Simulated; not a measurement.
Sm IV, configuration [Kr] 4d10 4f5 5s2 5p5.75 5f0.25 (fractional occupations, a model configuration). All-electron calculation, Dirac Kohn-Sham, LDA (Slater exchange, Perdew-Zunger correlation), spin-unpolarised, spherical densities, finite nucleus; open shells fill j = l - 1/2 first; Fermi nuclear charge, rms radius 5.0819 fm. Program: a radial shooting solver on a logarithmic mesh with Libxc functionals.

Normalised radial functions P(r) = r R(r) (large component), r in bohr:

```
   r/bohr * 5p1/2, o 5p3/2, + 4f7/2 (the largest magnitude, 1.04, reaches the edge; | marks zero, & curves that meet)
 0.001302                             &
 0.001778                             &
 0.002429                             &
 0.003319                             &
 0.004534                             &
 0.006194                             &*
 0.008462                             +&
  0.01156                             +o*
  0.01579                             + o*
  0.02158                             +  o*
  0.02948                             +   o*
  0.04027                             +    o*
  0.05502                             +     &
  0.07516                             |+ *o
   0.1027                           * o +
   0.1403                      *o     |   +
   0.1916                     &       |       +
   0.2618                         o * |             +
   0.3577                             |      o*            +
   0.4886                             |           o*            +
   0.6675                             |  * o                     +
    0.912               *  o          |                      +
    1.246     *o                      |                +
    1.702       o*                    |         +
    2.325                o *          |    +
    3.177                         &   | +
     4.34                            &+
    5.929                             &
      8.1                             &
    11.07                             &
    15.12                             &
```

5p1/2: eigenvalue -54.634 eV, 3 radial nodes at r = 0.0939, 0.280, 0.708 bohr, <r> = 1.52 bohr, 90 % of the charge inside 2.21 bohr. 5p3/2: eigenvalue -50.598 eV, 3 radial nodes at r = 0.100, 0.295, 0.743 bohr, <r> = 1.60 bohr, 90 % of the charge inside 2.32 bohr. 4f7/2 (empty): eigenvalue -34.238 eV, 0 radial nodes, <r> = 0.906 bohr, 90 % of the charge inside 1.54 bohr.

Timing: the calculation behind this needed 0.14 s of wall time on one thread (processor not recorded).
